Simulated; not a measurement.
All-electron atom: Ar II in [Ne] 3s2 3p5 (the NIST ground configuration). All-electron calculation, non-relativistic Kohn-Sham, TASK exchange with Perdew-Wang LDA correlation, spin-unpolarised, spherical densities, point nucleus; meta-GGA in the generalised Kohn-Sham scheme. Program: a radial shooting solver on a logarithmic mesh with Libxc functionals.

Radial electron density D(r) = 4 pi r^2 rho(r):

r (bohr),D(r) (e/bohr)
0.008237,2.433
0.01047,3.628
0.01331,5.295
0.01692,7.518
0.02134,10.21
0.02713,13.42
0.03449,16.70
0.04384,19.42
0.05574,20.80
0.07085,20.28
0.09007,18.08
0.1145,15.51
0.1456,14.55
0.1851,16.32
0.2352,19.58
0.2991,21.08
0.3802,18.29
0.4833,12.11
0.6144,6.423
0.781,4.304
0.985,4.965
1.252,5.495
1.592,4.368
2.024,2.386
2.572,0.8641
3.27,0.1933
4.157,0.02551
5.285,0.001827

D(r) has 3 maxima, at r = 0.0589, 0.292, 1.21 bohr, and minima at 0.141, 0.800 bohr, inside which lie 2.16, 10.33 electrons.

The run behind this needed 0.06 s on one thread (processor not recorded).
